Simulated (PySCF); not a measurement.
Ligand exchange on a metal centre used in film growth or etching (Mo NH2-CH3). All species are isolated molecules in the gas phase. One relaxed conformer stands for each flexible species; it need not be the lowest.

Method: TPSSh-D3(BJ)/def2-TZVP // BP86-D3(BJ)/def2-SVP (PySCF). All candidates: neutral, multiplicity 1. 

```
Quantity          Value
-------------  --------
HOMO           -5.44 eV
HOMO–LUMO gap   3.26 eV
LUMO           -2.18 eV
```

### Question
Identify which member has these values.
(A) [Mo(NH2)3(CH3)3]
(B) [Mo(NH2)4(CH3)2]
(C) [Mo(NH2)6]
(D) [Mo(NH2)2(CH3)4]

### Answer
C, [Mo(NH2)6]. The others give [Mo(NH2)2(CH3)4]: -6.05 eV, 3.11 eV, -2.95 eV; [Mo(NH2)4(CH3)2]: -5.60 eV, 3.24 eV, -2.36 eV; [Mo(NH2)3(CH3)3]: -6.00 eV, 3.22 eV, -2.78 eV
